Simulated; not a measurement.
Reactions of C2H5ClO2, SMILES `COC(O)Cl`.

Program: an electronic-structure code. Geometries: PBE0-D4/def2-TZVP. ΔE: electronic, gas phase. CCSD(T)/CBS adds triple-zeta CCSD(T) − MP2 to the extrapolated MP2 energy (def2 sets, frozen cores). This one scheme is used for every species, atoms too. No spin–orbit coupling; open shells (•) take unrestricted orbitals. Spin–orbit coupling would lower the free atoms: a little for C, Cl, O. Elements past krypton have def2 core potentials. Bonds to I, W are less sure, by a few kJ/mol each and by 10 to 20 or more in all where they break to atoms, as the def2 sets lack core-valence functions. One conformer a species, not always the lowest.

| reaction | HF/CBS(def2) (kcal/mol) | CCSD(T)/CBS(def2) (kcal/mol) |
| --- | --- | --- |
| `COC(O)Cl` + HI → `OC(Cl)I` + CH₃OH | 10.2 | 3.8 |
| `COC(O)Cl` + NH₃ → CH₃NH₂ + `OC(O)Cl` | -0.1 | 0.5 |
| `COC(O)Cl` → `[CH2]` (triplet) + `OC(O)Cl` | 61.0 | 94.0 |
| `COC(O)Cl` + CH₄ → `COC(C)Cl` + H₂O | -3.0 | -6.8 |
| `COC(O)Cl` + H–F → `OC(F)Cl` + CH₃OH | -0.3 | 4.2 |
| `COC(O)Cl` + NH₃ → `COC(N)O` + HCl | -5.3 | -3.3 |
| `COC(O)Cl` + `[O]=[W](=[O])([OH])[F]` → `C[O][W](=[O])(=[O])[F]` + `OC(O)Cl` | -0.6 | 0.3 |
| `COC(O)Cl` + `BS` → `BSC(O)OC` + HCl | 2.7 | -1.6 |
| `COC(O)Cl` → 2 C• + Cl• + 5 H• + 2 O• | 613.2 | 888.1 |
| `COC(O)Cl` + HI → `COC(Cl)I` + H₂O | 9.9 | 0.7 |

Largest T1 diagnostic: 0.023, for `[O]=[W](=[O])([OH])[F]`.

Wall-clock times of runs on species here (2 to 13 atoms): PBE0-D4/def2-TZVP relaxation (20 runs), 0.65 s to 1.9 min each on 2 to 4 threads, plus one NVIDIA H100 GPU for one of the runs; PBE0-D4/def2-TZVP vibrational analysis (18 runs), 0.8 s to 2.9 min each on 2 to 4 threads. They ran on various AMD EPYC, Arm Neoverse and Intel Xeon processors (where recorded). Some hosts and some GPUs were shared, and the program was a development build.
